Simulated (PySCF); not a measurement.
C₃H₇BO₂, SMILES O=CB(OC)C. Atoms are numbered in the order given.

```xyz
13

C     -0.2996     2.3466     0.0000
O     -0.7713     1.0212     0.0000
B      0.0498    -0.0492     0.0000
C      1.6133     0.0167     0.0000
C     -0.7294    -1.4581     0.0000
O     -0.1513    -2.5222     0.0000
H      0.3109     2.5549    -0.8935
H     -1.1660     3.0220     0.0000
H      0.3109     2.5549     0.8935
H      2.0437    -0.9944     0.0000
H      1.9912     0.5614     0.8826
H      1.9912     0.5614    -0.8826
H     -1.8563    -1.4369     0.0000
```

Geometry: PBE0-D3(BJ)/def2-SVP. The structure was generated by enumeration, and PubChem lists no compound with its InChIKey, so it may never have been made. The values are those of a single conformer.

Level of theory: r2SCAN/def2-TZVP run with PySCF.

Atomic charges (e):

```json
[
 {"atom": "C1", "IAO": "…", "meta-Löwdin": "-0.12"},
 {"atom": "O2", "IAO": "…", "meta-Löwdin": "-0.33"},
 {"atom": "B3", "IAO": "0.38", "meta-Löwdin": "0.31"},
 {"atom": "C4", "IAO": "-0.62", "meta-Löwdin": "-0.49"},
 {"atom": "C5", "IAO": "0.13", "meta-Löwdin": "0.18"},
 {"atom": "O6", "IAO": "…", "meta-Löwdin": "-0.36"},
 {"atom": "H7", "IAO": "0.14", "meta-Löwdin": "0.11"},
 {"atom": "H8", "IAO": "0.16", "meta-Löwdin": "0.13"},
 {"atom": "H9", "IAO": "0.14", "meta-Löwdin": "0.11"},
 {"atom": "H10", "IAO": "0.17", "meta-Löwdin": "0.14"},
 {"atom": "H11", "IAO": "0.16", "meta-Löwdin": "0.13"},
 {"atom": "H12", "IAO": "0.16", "meta-Löwdin": "0.13"},
 {"atom": "H13", "IAO": "…", "meta-Löwdin": "0.06"}
]
```

**Question.** What belongs in the gaps? (An estimate is asked for; the answer gives what the named calculation found.)

**Answer.** 
- C1, IAO: -0.20
- O2, IAO: -0.35
- O6, IAO: -0.37
- H13, IAO: 0.08

**Question.** Give the Mayer and Wiberg (Löwdin basis) orders of the bonds. (An estimate is asked for; the answer gives what the named calculation found.)

**Answer.** 
```csv
bond,Mayer,Wiberg
C1–O2,0.89,1.40
O2–B3,1.37,1.88
B3–C4,1.06,1.32
B3–C5,0.93,1.11
C5–O6,1.96,2.72
C1–H7,0.97,0.92
C1–H8,0.98,0.94
C1–H9,0.97,0.92
C4–H10,0.95,0.85
C4–H11,0.94,0.85
C4–H12,0.94,0.85
C5–H13,0.89,0.85
```
